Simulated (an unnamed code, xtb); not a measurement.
# Two structures of C4H8BClO

We compare X, `B[C@@]1(Cl)CCOC1`, a singlet, with Y, a singlet given by its coordinates. Both are isolated molecules in the gas phase, relaxed with PBE-D3(BJ)/def2-SVP; the shapes shown needn't be the lowest conformers.

X (Å):

```json
{"atom": "C", "x (Å)": "-0.8579", "y (Å)": "0.0251", "z (Å)": "0.2749"}
{"atom": "C", "x (Å)": "-0.4479", "y (Å)": "-0.1780", "z (Å)": "-1.2107"}
{"atom": "C", "x (Å)": "1.0049", "y (Å)": "-0.6589", "z (Å)": "-1.0580"}
{"atom": "C", "x (Å)": "0.4592", "y (Å)": "0.5887", "z (Å)": "0.8347"}
{"atom": "B", "x (Å)": "-2.1321", "y (Å)": "0.9289", "z (Å)": "0.2795"}
{"atom": "Cl", "x (Å)": "-1.1765", "y (Å)": "-1.6246", "z (Å)": "1.0205"}
{"atom": "O", "x (Å)": "1.5221", "y (Å)": "0.0140", "z (Å)": "0.0818"}
{"atom": "H", "x (Å)": "-1.9860", "y (Å)": "2.1259", "z (Å)": "0.1063"}
{"atom": "H", "x (Å)": "-3.2455", "y (Å)": "0.4568", "z (Å)": "0.3613"}
{"atom": "H", "x (Å)": "-1.1072", "y (Å)": "-0.8915", "z (Å)": "-1.7391"}
{"atom": "H", "x (Å)": "-0.4793", "y (Å)": "0.7991", "z (Å)": "-1.7395"}
{"atom": "H", "x (Å)": "1.6220", "y (Å)": "-0.4120", "z (Å)": "-1.9484"}
{"atom": "H", "x (Å)": "1.0289", "y (Å)": "-1.7628", "z (Å)": "-0.9053"}
{"atom": "H", "x (Å)": "0.5792", "y (Å)": "0.3476", "z (Å)": "1.9110"}
{"atom": "H", "x (Å)": "0.4619", "y (Å)": "1.6999", "z (Å)": "0.7220"}
```

Y (Å):

```xyz
15

C    -1.1679    0.8883    0.2064
C    -0.1146   -0.6786   -1.3097
C     0.9331   -0.1526   -0.3296
C     0.3113    1.1600    0.1642
B    -1.7486   -0.4618    0.7842
Cl    0.7050    2.5129   -1.0159
O    -1.4095   -0.2255   -0.8086
H    -1.0044   -1.2734    1.3036
H    -2.9510   -0.5503    0.9306
H    -1.8198    1.7449   -0.0303
H    -0.1548   -1.7811   -1.3905
H     0.0010   -0.2252   -2.3144
H     1.0582   -0.8409    0.5281
H     1.9192    0.0068   -0.8027
H     0.7102    1.4927    1.1403
```

Close contacts (Å): C1–C4 1.50, C1–B5 1.58, C1–O7 1.53, C2–C3 1.53, C2–O7 1.46, C3–C4 1.53, C4–Cl6 1.84, B5–O7 1.65, C1–H10 1.10, C2–H11 1.11, C2–H12 1.11, C3–H13 1.11, C3–H14 1.11, C4–H15 1.11, B5–H8 1.22, B5–H9 1.21.

Quicker runs give these differences E(Y) − E(X): GFN2-xTB −0.601 eV; HF/STO-3G −0.613 eV (at GFN2-xTB geometries); r2SCAN-D4/def2-SVP −0.292 eV (at GFN2-xTB geometries).

Q: Estimate E(Y) − E(X) at the level CCSD(T)/def2-SVP + ΔMP2/def2-TZVPP.

A: Calculated at CCSD(T)/def2-SVP + ΔMP2/def2-TZVPP: E(Y) − E(X) = −0.292 eV, so structure Y lies lower.

Level by level:

```json
{"level": "GFN2-xTB", "geometry": "GFN2-xTB", "E(Y) − E(X) (eV)": "−0.601", "departure from the last row (eV)": "−0.309", "job, with rough time for the two": "optimisation"}
{"level": "HF/STO-3G", "geometry": "GFN2-xTB", "E(Y) − E(X) (eV)": "−0.613", "departure from the last row (eV)": "−0.320", "job, with rough time for the two": "single point, 0.48 s"}
{"level": "r2SCAN-D4/def2-SVP", "geometry": "GFN2-xTB", "E(Y) − E(X) (eV)": "−0.292", "departure from the last row (eV)": "0.000", "job, with rough time for the two": "single point, 3.5 s"}
{"level": "PBE-D3(BJ)/def2-SVP", "geometry": "PBE-D3(BJ)/def2-SVP", "E(Y) − E(X) (eV)": "−0.399", "departure from the last row (eV)": "−0.107", "job, with rough time for the two": "optimisation, 35 s"}
{"level": "HF/def2-SVP", "geometry": "PBE-D3(BJ)/def2-SVP", "E(Y) − E(X) (eV)": "+0.112", "departure from the last row (eV)": "+0.405", "job, with rough time for the two": "part of the CCSD(T) run"}
{"level": "MP2/def2-SVP", "geometry": "PBE-D3(BJ)/def2-SVP", "E(Y) − E(X) (eV)": "−0.317", "departure from the last row (eV)": "−0.025", "job, with rough time for the two": "part of the CCSD(T) run"}
{"level": "CCSD(T)/def2-SVP", "geometry": "PBE-D3(BJ)/def2-SVP", "E(Y) − E(X) (eV)": "−0.284", "departure from the last row (eV)": "+0.009", "job, with rough time for the two": "single point"}
{"level": "CCSD(T)/def2-SVP + ΔMP2/def2-TZVPP", "geometry": "PBE-D3(BJ)/def2-SVP", "E(Y) − E(X) (eV)": "−0.292", "departure from the last row (eV)": "", "job, with rough time for the two": "single point, 50 s"}
```

HF/def2-SVP puts the two in the other order. The largest departure from CCSD(T)/def2-SVP + ΔMP2/def2-TZVPP is that of HF/def2-SVP, 0.405 eV. The last row adds to CCSD(T) the change of the MP2 difference between the two basis sets, here −0.009 eV.

With thermal terms from frequencies at re-optimised GFN2-xTB minima (ideal gas, soft modes damped towards free rotors, one conformer each, 298.15 K, 1 atm): the zero-point term adds +0.046 eV; ΔH is −0.265 and ΔG −0.223 eV.

The correlated steps freeze 11 core orbitals. Mirror images aren't counted in ΔG. Run with the unnamed code, xtb 6.7.1; the last row on 2 threads of Intel(R) Xeon(R) 6975P-C (Granite Rapids) on a shared host.
